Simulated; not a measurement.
Dispersion coefficients C6 (hartree bohr^6) between ground-configuration atoms and ions, from the Casimir-Polder integral (3/pi) of alpha_A(iw) alpha_B(iw). All-electron calculation, scalar-relativistic Kohn-Sham, LDA (Slater exchange, Perdew-Wang correlation), spin-polarised, spherical densities, finite nucleus; open shells are filled with parallel spins first (spin-orbit coupling, left out, can overturn this in heavy ions); Fermi nuclear charge, rms radius of each element as measured or else 0.836 A^(1/3) + 0.57 fm. Program: a radial shooting solver on a logarithmic mesh with Libxc functionals. Response by self-consistent Sternheimer equations with the Hartree and adiabatic LDA kernel, the relativistic mass of each level held fixed and spin-orbit coupling left out. For heavy and open-shell atoms this level of theory can miss by tens of per cent.

| C6 | Pb+ | Rb+ | B | Re+ | Ra2+ | H |
|---|---|---|---|---|---|---|
| Pb+ | 226.0 |  |  |  |  |  |
| Rb+ | 110.7 | 57.59 |  |  |  |  |
| B | 157.3 | 72.09 | 117.7 |  |  |  |
| Re+ | 235.0 | 113.9 | 165.6 | 245.0 |  |  |
| Ra2+ | 161.7 | 84.21 | 104.8 | 166.3 | 123.3 |  |
| H | 46.23 | 21.77 | 33.79 | 48.46 | 31.65 | 9.819 |

Static polarisabilities (bohr^3): Pb+ ([Hg] 6p1) 26.51, Rb+ ([Kr]) 9.461, B ([He] 2s2 2p1) 23.96, Re+ ([Xe] 4f14 5d5 6s1) 29.07, Ra2+ ([Rn]) 13.76, H (1s1) 6.060. The combination rule 2 Ca Cb / ((alpha_b/alpha_a) Ca + (alpha_a/alpha_b) Cb) gives 159.0 for Pb+-B, against 157.3 from the integral.

Cost: 6 timed runs behind this took 0.1 to 2.3 s of wall time each (median 1.6 s), on one thread (processor not recorded).
